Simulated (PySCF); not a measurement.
C2H5F. Atoms are numbered in the order given.

```xyz
8

C     -0.2253     1.1954     0.0000
C      0.5487    -0.1028     0.0000
F     -0.3396    -1.1938     0.0000
H      0.4726     2.0463     0.0000
H     -0.8612     1.2710    -0.8927
H     -0.8612     1.2710     0.8927
H      1.1828    -0.1997     0.8963
H      1.1828    -0.1997    -0.8963
```
Charge 0, spin multiplicity 1.

Geometry: PBE-D3(BJ)/def2-TZVP.

Calculation: PySCF with ωB97X/def2-TZVPD.

Atomic charges (e):

```json
[
 {"atom": "C1", "meta-Löwdin": "-0.34", "IAO": "-0.43"},
 {"atom": "C2", "meta-Löwdin": "0.11", "IAO": "0.06"},
 {"atom": "F3", "meta-Löwdin": "-0.34", "IAO": "-0.36"},
 {"atom": "H4", "meta-Löwdin": "0.12", "IAO": "0.15"},
 {"atom": "H5", "meta-Löwdin": "0.12", "IAO": "0.15"},
 {"atom": "H6", "meta-Löwdin": "0.12", "IAO": "0.15"},
 {"atom": "H7", "meta-Löwdin": "0.11", "IAO": "0.14"},
 {"atom": "H8", "meta-Löwdin": "0.11", "IAO": "0.14"}
]
```
